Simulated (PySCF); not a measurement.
AlH6NO2Si, SMILES [OH][Al]([OH])[SiH2]N. Atoms are numbered in the order given.

```xyz
11

Si    -1.2930    -0.7632     0.4162
N     -2.3462     0.6208     0.2474
Al     0.9223     0.0519    -0.1441
O      2.3280    -0.7134     0.4423
O      0.9412     1.4233    -1.1634
H     -1.3790    -1.2532     1.8273
H     -1.6526    -1.9614    -0.4252
H     -3.3443     0.5255     0.4155
H     -2.1776     1.2474    -0.5348
H      3.2552    -0.5061     0.3030
H      1.6811     1.9332    -1.5031
```

Geometry optimised at B3LYP-D3(BJ)/def2-SVP. The structure was generated by enumeration; whether it is a known compound was not checked. One conformer was computed; it need not be the lowest.

Calculation: PySCF with CAM-B3LYP/def2-TZVP.

ESP charges are fitted to the potential on shells at 1.4 to 2.0 van der Waals radii. Atomic charges (e):

```csv
atom,meta-Löwdin,ESP fit,Löwdin,IAO
Si1,0.43,0.38,0.07,0.51
N2,-0.73,-0.98,-0.29,-0.85
Al3,0.95,0.91,-0.09,1.05
O4,-0.78,-0.89,-0.14,-0.83
O5,-0.79,-0.82,-0.14,-0.83
H6,-0.10,-0.09,-0.03,-0.13
H7,-0.13,-0.15,-0.04,-0.16
H8,0.23,0.40,0.15,0.26
H9,0.24,0.36,0.16,0.27
H10,0.34,0.46,0.17,0.36
H11,0.34,0.42,0.17,0.36
```
